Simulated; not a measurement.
Harmonic frequencies (cm⁻¹) at PBE0-D4/def2-TZVP from the program: 151, 210, 268, 317, 360, 529, 707, 835, 836, 893, 951, 1570, 2267, 3618, 3722.

Each molecule was computed in one conformer, which needn't be the lowest.

Q: Which molecule is it?
A. `N[SiH](F)[S]`•
B. `Cl[SiH][SiH2]Cl`•
C. `[SiH2][Se][SiH3]`•
D. `[CH2][SiH2]Cl`•

A: A.

Wall-clock times of runs on species here: PBE0-D4/def2-TZVP vibrational analysis (4 runs), 40 s to 1.7 min each. They ran on 2 to 4 threads of Arm Neoverse V2 or Intel Xeon 6975P-C (where recorded). Some shared hosts; development build.
